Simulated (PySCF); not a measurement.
PySCF input for CH8FNOSi2, SMILES O[Si@H](C)[Si@H](N)F, HF/def2-TZVP. Geometry: PBE0-D3(BJ)/def2-SVP. The structure was generated by enumeration; whether it is a known compound was not checked. The values are those of a single conformer.

```python
import numpy as np
from pyscf import gto, scf, dft, lo
from pyscf.data import radii
from pyscf.prop.polarizability import rks as pol

mol = gto.M(
    atom='''
    C    -2.36345267   -0.67993190    0.20029170
    Si   -0.97822370    0.36562685   -0.50747730
    O    -1.23961943    2.01267633   -0.32543120
    Si    1.05395914   -0.26653709    0.47732038
    N     2.36751539    0.42279195   -0.37868586
    F     1.05011085   -1.91101899    0.48416163
    H    -2.13214949   -1.74579523    0.04218976
    H    -2.47763123   -0.51943251    1.28390435
    H    -3.32517373   -0.45379023   -0.28534138
    H    -0.89403662    0.14940926   -1.98383644
    H    -1.05640297    2.38089476    0.54311262
    H     1.21828497    0.12581145    1.90987106
    H     3.30828994    0.43596207   -0.00118344
    H     2.37258877    0.45749190   -1.39147373
    ''',
    basis='def2-TZVP',
    charge=0,
    spin=0,
    max_memory=1600,
    verbose=4,
)
mf = scf.RHF(mol).density_fit(auxbasis='def2-universal-jkfit')
mf.conv_tol = 1e-10
mf.max_cycle = 100
mf.kernel()
mf.analyze()

dm = mf.make_rdm1()
dma, dmb = (dm[0], dm[1]) if dm.ndim == 3 else (dm / 2, dm / 2)
S, Zs, sl = mol.intor('int1e_ovlp'), mol.atom_charges(), mol.aoslice_by_atom()[:, 2:]
def atom_sum(d, blocks=sl):
    return np.array([d[p0:p1].sum() for p0, p1 in blocks])
pop = {'Mulliken': (atom_sum(np.diag(dma @ S)), atom_sum(np.diag(dmb @ S)))}
for name, c in (('lowdin', lo.orth_ao(mol, 'lowdin', pre_orth_ao=None)), ('meta_lowdin', lo.orth_ao(mol, 'meta_lowdin'))):
    c = S @ c
    pop[name] = (atom_sum(np.diag(c.T @ dma @ c)), atom_sum(np.diag(c.T @ dmb @ c)))
orbo = mf.mo_coeff[:, mf.mo_occ > 0]
c = S @ lo.vec_lowdin(lo.iao.iao(mol, orbo), S)
ref = lo.iao.reference_mol(mol).aoslice_by_atom()[:, 2:]
pop['IAO'] = (atom_sum(np.diag(c.T @ dma @ c), ref), atom_sum(np.diag(c.T @ dmb @ c), ref))
for name, (a, b) in pop.items():
    print(name, 'charges', (Zs - a - b).round(4), 'spin', (a - b).round(4))
PS, RS = (dma + dmb) @ S, (dma - dmb) @ S
mayer = np.array([[(PS[a:b, c:d] * PS[c:d, a:b].T + RS[a:b, c:d] * RS[c:d, a:b].T).sum() for c, d in sl] for a, b in sl])
c = S @ lo.orth_ao(mol, 'lowdin', pre_orth_ao=None)
wa, wb = c.T @ dma @ c, c.T @ dmb @ c
wiberg = np.array([[2 * (wa[a:b, e:f]**2 + wb[a:b, e:f]**2).sum() for e, f in sl] for a, b in sl])
for i in range(mol.natm):
    for j in range(i):
        if max(mayer[i, j], wiberg[i, j]) > 0.1:
            print(f'bond order {mol.atom_symbol(j)}{j + 1}-{mol.atom_symbol(i)}{i + 1}: Mayer {mayer[i, j]:.3f}, Wiberg (Lowdin) {wiberg[i, j]:.3f}')
# multipoles about the centre of nuclear charge
Zn = np.array([gto.charge(mol.atom_pure_symbol(i)) for i in range(mol.natm)])
O = Zn @ mol.atom_coords() / Zn.sum()
R = mol.atom_coords() - O
with mol.with_common_orig(O):
    r, rr = mol.intor('int1e_r'), mol.intor('int1e_rr').reshape(3, 3, mol.nao, mol.nao)
dip = (Zs @ R - np.einsum('xij,ij->x', r, dma + dmb)) * 2.541746473
q2 = np.einsum('a,ax,ay->xy', Zs, R, R) - np.einsum('xyij,ij->xy', rr, dma + dmb)
quad = (1.5 * q2 - 0.5 * np.trace(q2) * np.eye(3)) * 1.3450342
print('dipole / D', dip.round(4), 'traceless quadrupole (Buckingham) / D A', quad.round(4))
# charges fitted to the electrostatic potential on shells of 1.4 to 2.0 van der Waals radii
rv = radii.VDW[Zn]
leb = dft.LebedevGrid.MakeAngularGrid(50)[:, :3]
pts = np.vstack([p for s in (1.4, 1.6, 1.8, 2.0) for i in range(mol.natm) for p in [mol.atom_coord(i) + s * rv[i] * leb]
                 for p in [p[(np.linalg.norm(p[:, None] - mol.atom_coords(), axis=2) >= s * rv - 1e-6).all(1)]]])
A = 1 / np.linalg.norm(pts[:, None] - mol.atom_coords(), axis=2)
V = A @ Zs - np.hstack([np.einsum('gij,ij->g', mol.intor('int1e_grids', grids=p), dma + dmb) for p in np.array_split(pts, 40)])
n = mol.natm
esp = np.linalg.solve(np.block([[A.T @ A, np.ones((n, 1))], [np.ones((1, n)), np.zeros((1, 1))]]), np.r_[A.T @ V, mol.charge])[:n]
print('ESP charges', esp.round(4))
p = pol.Polarizability(mf)
p.max_cycle_cphf = 60
try:
    alpha = p.polarizability()
except RuntimeError as err:
    print('polarisability failed:', err)
```

It prints:

```
PySCF version 2.14.0

[INPUT] verbose = 4
[INPUT] num. atoms = 14
[INPUT] num. electrons = 66
[INPUT] charge = 0
[INPUT] spin (= nelec alpha-beta = 2S) = 0
[INPUT] symmetry False subgroup None
[INPUT] Mole.unit = angstrom
[INPUT] Symbol           X                Y                Z      unit          X                Y                Z       unit  Magmom
[INPUT]  1 C     -2.363452670000  -0.679931900000   0.200291700000 AA   -4.466278254672  -1.284885074355   0.378496458024 Bohr   0.0
[INPUT]  2 Si    -0.978223700000   0.365626850000  -0.507477300000 AA   -1.848574881559   0.690934610287  -0.958993111434 Bohr   0.0
[INPUT]  3 O     -1.239619430000   2.012676330000  -0.325431200000 AA   -2.342541221389   3.803407041095  -0.614975840389 Bohr   0.0
[INPUT]  4 Si     1.053959140000  -0.266537090000   0.477320380000 AA    1.991694121082  -0.503682102139   0.902004791873 Bohr   0.0
[INPUT]  5 N      2.367515390000   0.422791950000  -0.378685860000 AA    4.473955682793   0.798960993171  -0.715612562645 Bohr   0.0
[INPUT]  6 F      1.050110850000  -1.911018990000   0.484161630000 AA    1.984421906934  -3.611302509943   0.914932880723 Bohr   0.0
[INPUT]  7 H     -2.132149490000  -1.745795230000   0.042189760000 AA   -4.029178592731  -3.299074854272   0.079727091661 Bohr   0.0
[INPUT]  8 H     -2.477631230000  -0.519432510000   1.283904350000 AA   -4.682044462369  -0.981585184095   2.426227591638 Bohr   0.0
[INPUT]  9 H     -3.325173730000  -0.453790230000  -0.285341380000 AA   -6.283667666298  -0.857539252703  -0.539217060205 Bohr   0.0
[INPUT] 10 H     -0.894036620000   0.149409260000  -1.983836440000 AA   -1.689484357132   0.282342581874  -3.748907547532 Bohr   0.0
[INPUT] 11 H     -1.056402970000   2.380894760000   0.543112620000 AA   -1.996312290477   4.499239027812   1.026334106595 Bohr   0.0
[INPUT] 12 H      1.218284970000   0.125811450000   1.909871060000 AA    2.302224934974   0.237749183834   3.609133236633 Bohr   0.0
[INPUT] 13 H      3.308289940000   0.435962070000  -0.001183440000 AA    6.251761927254   0.823848912998  -0.002236377485 Bohr   0.0
[INPUT] 14 H      2.372588770000   0.457491900000  -1.391473730000 AA    4.483542981519   0.864534395207  -2.629504259227 Bohr   0.0

nuclear repulsion = 387.710949360152
number of shells = 102
number of NR pGTOs = 374
number of NR cGTOs = 246
basis = def2-TZVP
ecp = {}


******** <class 'pyscf.df.df_jk.DFRHF'> ********
method = DFRHF
initial guess = minao
damping factor = 0
level_shift factor = 0
DIIS = <class 'pyscf.scf.diis.CDIIS'>
diis_start_cycle = 1
diis_space = 8
diis_damp = 0
SCF conv_tol = 1e-10
SCF conv_tol_grad = None
SCF max_cycles = 100
direct_scf = False
Set gradient conv threshold to 1e-05
Initial guess from minao.
******** <class 'pyscf.df.df.DF'> ********
auxbasis = def2-universal-jkfit
init E= -849.608360711836
  HOMO = -0.269614140701763  LUMO = 0.0209879259270646  gap/eV = 7.90769
cycle= 1 E= -849.311618823565  delta_E= 0.297  |g|= 0.745  |ddm|= 2.63
  HOMO = -0.386516033797345  LUMO = 0.0798080557364982  gap/eV = 12.68932
cycle= 2 E= -849.405405629764  delta_E= -0.0938  |g|= 0.464  |ddm|= 0.665
  HOMO = -0.3880641896815  LUMO = 0.0930424498259424  gap/eV = 13.09158
cycle= 3 E= -849.439501479279  delta_E= -0.0341  |g|= 0.0671  |ddm|= 0.245
  HOMO = -0.386583793166991  LUMO = 0.0988944932276878  gap/eV = 13.21054
cycle= 4 E= -849.441197314153  delta_E= -0.0017  |g|= 0.0131  |ddm|= 0.0877
  HOMO = -0.389398641646302  LUMO = 0.0980810878211555  gap/eV = 13.26500
cycle= 5 E= -849.441269787065  delta_E= -7.25e-05  |g|= 0.00407  |ddm|= 0.0207
  HOMO = -0.389576195786821  LUMO = 0.0980805519617022  gap/eV = 13.26982
cycle= 6 E= -849.441275801154  delta_E= -6.01e-06  |g|= 0.00143  |ddm|= 0.00471
  HOMO = -0.389630688984788  LUMO = 0.0981009540835352  gap/eV = 13.27185
cycle= 7 E= -849.441276671296  delta_E= -8.7e-07  |g|= 0.000366  |ddm|= 0.00194
  HOMO = -0.389688970034151  LUMO = 0.0980839750817674  gap/eV = 13.27298
cycle= 8 E= -849.441276758715  delta_E= -8.74e-08  |g|= 0.000109  |ddm|= 0.000698
  HOMO = -0.389683107766843  LUMO = 0.0980864731373691  gap/eV = 13.27289
cycle= 9 E= -849.441276765517  delta_E= -6.8e-09  |g|= 4.25e-05  |ddm|= 0.000171
  HOMO = -0.389681538207676  LUMO = 0.0980870741843685  gap/eV = 13.27286
cycle= 10 E= -849.441276766277  delta_E= -7.59e-10  |g|= 1.29e-05  |ddm|= 5.49e-05
  HOMO = -0.389682632189679  LUMO = 0.0980863185212225  gap/eV = 13.27287
cycle= 11 E= -849.441276766375  delta_E= -9.87e-11  |g|= 3.4e-06  |ddm|= 2.22e-05
  HOMO = -0.389682228628149  LUMO = 0.0980864647454173  gap/eV = 13.27286
Extra cycle  E= -849.441276766381  delta_E= -5.46e-12  |g|= 1.66e-06  |ddm|= 5.38e-06
converged SCF energy = -849.441276766381
**** SCF Summaries ****
Total Energy =                        -849.441276766380952
Nuclear Repulsion Energy =             387.710949360151687
One-electron Energy =                -1949.137807787240035
Two-electron Energy =                  711.985581660707339
[...]
pop of  2 O 3dyz          0.00170
pop of  2 O 3dz^2         0.00457
pop of  2 O 3dxz          0.00160
pop of  2 O 3dx2-y2       0.00324
pop of  2 O 4dxy          0.00028
pop of  2 O 4dyz          0.00021
pop of  2 O 4dz^2         0.00021
pop of  2 O 4dxz          0.00011
pop of  2 O 4dx2-y2       0.00044
pop of  2 O 4f-3          0.00018
pop of  2 O 4f-2          0.00008
pop of  2 O 4f-1          0.00036
pop of  2 O 4f+0          0.00012
pop of  2 O 4f+1          0.00009
pop of  2 O 4f+2          0.00013
pop of  2 O 4f+3          0.00014
pop of  3 Si 1s           2.00000
pop of  3 Si 2s           1.99988
pop of  3 Si 3s           0.94806
pop of  3 Si 4s           0.00440
pop of  3 Si 5s           0.00022
pop of  3 Si 2px          1.99999
pop of  3 Si 2py          1.99999
pop of  3 Si 2pz          1.99999
pop of  3 Si 3px          0.73095
pop of  3 Si 3py          0.43029
pop of  3 Si 3pz          0.74858
pop of  3 Si 4px          0.00901
pop of  3 Si 4py          0.01109
pop of  3 Si 4pz          0.00913
pop of  3 Si 5px          0.00101
pop of  3 Si 5py          0.00179
pop of  3 Si 5pz          0.00057
pop of  3 Si 6px          0.00003
pop of  3 Si 6py          0.00003
pop of  3 Si 6pz          0.00002
pop of  3 Si 3dxy         0.01551
pop of  3 Si 3dyz         0.01310
pop of  3 Si 3dz^2        0.01056
pop of  3 Si 3dxz         0.01282
pop of  3 Si 3dx2-y2      0.01829
pop of  3 Si 4dxy         0.00196
pop of  3 Si 4dyz         0.00136
pop of  3 Si 4dz^2        0.00351
pop of  3 Si 4dxz         0.00161
pop of  3 Si 4dx2-y2      0.00380
pop of  3 Si 4f-3         0.00129
pop of  3 Si 4f-2         0.00028
pop of  3 Si 4f-1         0.00054
pop of  3 Si 4f+0         0.00120
pop of  3 Si 4f+1         0.00025
pop of  3 Si 4f+2         0.00142
pop of  3 Si 4f+3         0.00200
pop of  4 N 1s            1.99999
pop of  4 N 2s            1.32709
pop of  4 N 3s            0.00161
pop of  4 N 4s            0.00270
pop of  4 N 5s            0.00012
pop of  4 N 2px           1.33425
pop of  4 N 2py           1.77481
pop of  4 N 2pz           1.28071
pop of  4 N 3px           0.00266
pop of  4 N 3py           0.02698
pop of  4 N 3pz           0.00168
pop of  4 N 4px           0.00209
pop of  4 N 4py           0.00078
pop of  4 N 4pz           0.00184
pop of  4 N 3dxy          0.00138
pop of  4 N 3dyz          0.00079
pop of  4 N 3dz^2         0.00199
pop of  4 N 3dxz          0.00148
pop of  4 N 3dx2-y2       0.00220
pop of  4 N 4dxy          0.00021
pop of  4 N 4dyz          0.00020
pop of  4 N 4dz^2         0.00024
pop of  4 N 4dxz          0.00015
pop of  4 N 4dx2-y2       0.00027
pop of  4 N 4f-3          0.00034
pop of  4 N 4f-2          0.00015
pop of  4 N 4f-1          0.00012
pop of  4 N 4f+0          0.00082
pop of  4 N 4f+1          0.00003
pop of  4 N 4f+2          0.00038
pop of  4 N 4f+3          0.00044
pop of  5 F 1s            1.99999
pop of  5 F 2s            1.85480
pop of  5 F 3s            0.00310
pop of  5 F 4s            0.00055
pop of  5 F 5s            0.00008
pop of  5 F 2px           1.94860
pop of  5 F 2py           1.80976
pop of  5 F 2pz           1.94942
pop of  5 F 3px           0.00361
pop of  5 F 3py           0.00059
pop of  5 F 3pz           0.00316
pop of  5 F 4px           0.00105
pop of  5 F 4py           0.00328
pop of  5 F 4pz           0.00103
pop of  5 F 3dxy          0.00168
pop of  5 F 3dyz          0.00166
pop of  5 F 3dz^2         0.00117
pop of  5 F 3dxz          0.00002
pop of  5 F 3dx2-y2       0.00348
pop of  5 F 4dxy          0.00026
pop of  5 F 4dyz          0.00025
pop of  5 F 4dz^2         0.00020
pop of  5 F 4dxz          0.00001
pop of  5 F 4dx2-y2       0.00059
pop of  5 F 4f-3          0.00010
pop of  5 F 4f-2          0.00000
pop of  5 F 4f-1          0.00006
pop of  5 F 4f+0          0.00002
pop of  5 F 4f+1          0.00000
pop of  5 F 4f+2          0.00003
pop of  5 F 4f+3          0.00005
pop of  6 H 1s            0.87666
pop of  6 H 2s            0.00400
pop of  6 H 3s            0.00171
pop of  6 H 2px           0.00007
pop of  6 H 2py           0.00118
pop of  6 H 2pz           0.00003
pop of  7 H 1s            0.88965
pop of  7 H 2s            0.00393
pop of  7 H 3s            0.00166
pop of  7 H 2px           0.00007
pop of  7 H 2py           0.00003
pop of  7 H 2pz           0.00111
pop of  8 H 1s            0.88143
pop of  8 H 2s            0.00433
pop of  8 H 3s            0.00172
pop of  8 H 2px           0.00092
pop of  8 H 2py           0.00005
pop of  8 H 2pz           0.00019
pop of  9 H 1s            1.14520
pop of  9 H 2s            0.00289
pop of  9 H 3s            0.00099
pop of  9 H 2px           0.00011
pop of  9 H 2py           0.00022
pop of  9 H 2pz           0.00503
pop of  10 H 1s           0.63482
pop of  10 H 2s           0.00754
pop of  10 H 3s           0.00532
pop of  10 H 2px          0.00157
pop of  10 H 2py          0.00139
pop of  10 H 2pz          0.00108
pop of  11 H 1s           1.15472
pop of  11 H 2s           0.00295
pop of  11 H 3s           0.00116
pop of  11 H 2px          0.00030
pop of  11 H 2py          0.00041
pop of  11 H 2pz          0.00519
pop of  12 H 1s           0.75155
pop of  12 H 2s           0.00595
pop of  12 H 3s           0.00341
pop of  12 H 2px          0.00093
pop of  12 H 2py          0.00141
pop of  12 H 2pz          0.00019
pop of  13 H 1s           0.75127
pop of  13 H 2s           0.00575
pop of  13 H 3s           0.00340
pop of  13 H 2px          0.00009
pop of  13 H 2py          0.00145
pop of  13 H 2pz          0.00106
 [note: PySCF takes these on meta-Lowdin orbitals]
 ** Mulliken atomic charges  **
charge of    0C =     -0.58015
charge of    1Si =      0.89787
charge of    2O =     -0.81000
charge of    3Si =      1.01547
charge of    4N =     -0.76849
charge of    5F =     -0.58861
charge of    6H =      0.11636
charge of    7H =      0.10356
charge of    8H =      0.11136
charge of    9H =     -0.15444
charge of   10H =      0.34827
charge of   11H =     -0.16473
charge of   12H =      0.23657
charge of   13H =      0.23698
Dipole moment(X, Y, Z, Debye):  0.82470,  0.88797,  0.68368
Mulliken charges [-0.5084  0.5393 -0.6596  0.7335 -0.7462 -0.4438  0.1348  0.1151  0.1283
 -0.0632  0.3413 -0.0827  0.2541  0.2575] spin [0. 0. 0. 0. 0. 0. 0. 0. 0. 0. 0. 0. 0. 0.]
lowdin charges [-0.4464  0.1577 -0.1838  0.1026 -0.2768 -0.1037  0.1274  0.1184  0.1209
 -0.0461  0.1752 -0.0602  0.1565  0.1583] spin [0. 0. 0. 0. 0. 0. 0. 0. 0. 0. 0. 0. 0. 0.]
meta_lowdin charges [-0.5802  0.8979 -0.81    1.0155 -0.7685 -0.5886  0.1164  0.1036  0.1114
 -0.1544  0.3483 -0.1647  0.2366  0.237 ] spin [0. 0. 0. 0. 0. 0. 0. 0. 0. 0. 0. 0. 0. 0.]
IAO charges [-0.7168  1.0144 -0.8562  1.142  -0.8966 -0.6156  0.1439  0.1311  0.1391
 -0.1888  0.3666 -0.2033  0.2695  0.2706] spin [0. 0. 0. 0. 0. 0. 0. 0. 0. 0. 0. 0. 0. 0.]
bond order C1-Si2: Mayer 0.956, Wiberg (Lowdin) 1.204
bond order Si2-O3: Mayer 1.036, Wiberg (Lowdin) 1.573
bond order Si2-Si4: Mayer 0.975, Wiberg (Lowdin) 0.974
bond order Si4-N5: Mayer 1.116, Wiberg (Lowdin) 1.555
bond order Si4-F6: Mayer 0.898, Wiberg (Lowdin) 1.555
bond order C1-H7: Mayer 0.953, Wiberg (Lowdin) 0.902
bond order C1-H8: Mayer 0.958, Wiberg (Lowdin) 0.910
bond order C1-H9: Mayer 0.960, Wiberg (Lowdin) 0.909
bond order Si2-H10: Mayer 0.966, Wiberg (Lowdin) 0.907
bond order Si2-H11: Mayer 0.025, Wiberg (Lowdin) 0.103
bond order O3-H11: Mayer 0.873, Wiberg (Lowdin) 1.031
bond order Si4-H12: Mayer 0.958, Wiberg (Lowdin) 0.923
bond order N5-H13: Mayer 0.915, Wiberg (Lowdin) 0.958
bond order N5-H14: Mayer 0.914, Wiberg (Lowdin) 0.956
dipole / D [0.8247 0.888  0.6837] traceless quadrupole (Buckingham) / D A [[  8.0765   5.4425  -5.2845]
 [  5.4425 -10.5296   7.3603]
 [ -5.2845   7.3603   2.4531]]
ESP charges [-0.7498  0.6976 -0.7122  0.7634 -1.2353 -0.3662  0.1631  0.1619  0.2144
 -0.1286  0.4083 -0.1372  0.4831  0.4376]
Isotropic polarizability 67.2037097659
Polarizability anisotropy 12.537972385
 [note: both in bohr^3; PySCF takes this anisotropy from the diagonal elements only, so it depends on the axes; the off-diagonal elements (xy 2.76, xz 1.01, yz -1.39) make the rotation-invariant value larger]
```

The calculation finished and met its thresholds.
